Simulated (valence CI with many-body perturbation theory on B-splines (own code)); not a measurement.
Db LXVI: what the settings do

Calculated by relativistic CI+MBPT: four valence electrons over a frozen Dirac-Fock core [Kr], radial functions for each j: 6 s, 6 p, 5 d, 5 f, 1 g, with the one-electron correlation potential Σ1, the two-electron term Σ2, the three-electron term Σ3, Breit, model QED; selected CI, second order for the rest, scaled by the run's own slope (own B-spline code, finite nucleus).

The last digits are not significant, and no measured levels were compared; by estimate large intervals hold to a few tenths of a per cent, small ones and those within an open d or f shell to about a per cent. The list stops below the first excitations out of the core. Only levels of the ground parity were solved; by the run's estimate the other parity begins above the list, which can be wrong where configurations are misplaced.

The reference run has the lowest level (4d3/2^4) J=0 and an ionisation energy of 4621.21 eV. Its largest variational space holds 7695 state functions.

Levels are named by their leading jj configuration (3d3/2^4 stands for four electrons in 3d with j = 3/2), which in mixed levels can hold well under half, so a name can repeat and another be missing.

Changed runs:
A. scale of Σ2 1 → 0; scale of Σ1 1 → 0; three-electron term on → off
B. scale of Σ1 1 → 0.9
C. three-electron term on → off
D. logarithmic knot step 0.27 → 0.8 (bad on purpose)

Excitation energies of the reference run in cm⁻¹, and shifts in cm⁻¹:

```tsv
Level	Reference	A	B	C	D
(4d3/2^3 4d5/2) J=1	875740	-4524	-205	-558	+367
(4d3/2^3 4d5/2) J=4	940892	-296	-206	+302	+381
(4d3/2^3 4d5/2) J=2	961175	-1222	-206	+92	+381
(4d3/2^3 4d5/2) J=3	975513	+221	-207	+414	+384
(4d3/2^2 4d5/2^2) J=2	1793160	-7867	-409	-590	+741
(4d3/2^2 4d5/2^2) J=0	1797770	-8449	-410	+217	+747
(4d3/2^2 4d5/2^2) J=4	1816100	-5845	-410	-305	+749
(4d3/2^2 4d5/2^2) J=3	1824060	-5493	-411	+35	+747
Ionisation energy (eV)	4621.21	-6.19	-0.32	+0.08	+0.028
```

Time and hardware: 5 timed runs behind this took 14 to 22 s of wall time each (median 21 s), on one thread of AMD EPYC 9R45 (Zen 5). The hosts were shared with other jobs, which can slow a run.
